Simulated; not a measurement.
Input (wB97X-V/def2-TZVPD):

Input:
```yaml
crystal:
  periodic: [false, false, false]
  atoms:
    - {symbol: Zn, position_ang: [-0.00000000, -0.00000000, -0.39802834]}
    - {symbol: F, position_ang: [0.00000000, 0.00000000, 1.32676115]}
basis:
  gaussian:
    orbitals: def2-TZVPD
hamiltonian:
  xc: {name: wB97X-V}
total_charge: 1
magnetization: {spin_polarized: true, initial_magnetization: 2}
```

Output:

```
WARN dft: RAYON_NUM_THREADS=1 ignored (pool sized by the plan → 1); use --threads N
Functional definition: wB97X-V
integrals: 0.04 GiB planned
719 factors; their error is unknown
integrals: 0.07 GiB planned
137 factors; integrals over basis functions are off by at most 4.5e-5 eV
mean field: 0.48 GiB planned
mean field evaluation 1: about -51090.4231 eV, gradient 1.0e2 eV
mean field evaluation 2: about -50892.0106 eV, gradient 2.4e2 eV
mean field evaluation 4: about -51116.4279 eV, gradient 2.4e1 eV
mean field evaluation 8: about -51118.3015 eV, gradient 1.8e-1 eV
mean field evaluation 16: about -51118.3621 eV, gradient 8.4e-4 eV
mean field evaluation 32: about -51118.9263 eV, gradient 1.9e-1 eV
mean field -51118.92294131 eV, -1878.5857684428 hartree, gradient 1.4e-5 eV, S^2 2.003007; 4 other end points of the search recorded, 0 dependent functions left out
reference -51118.92294264 eV, -1878.5857684915 hartree; 20, 18 occupied and 71, 73 virtual orbitals, 719 factors
Total energy: -51118.92294264 eV, -1878.5857684915 hartree
```
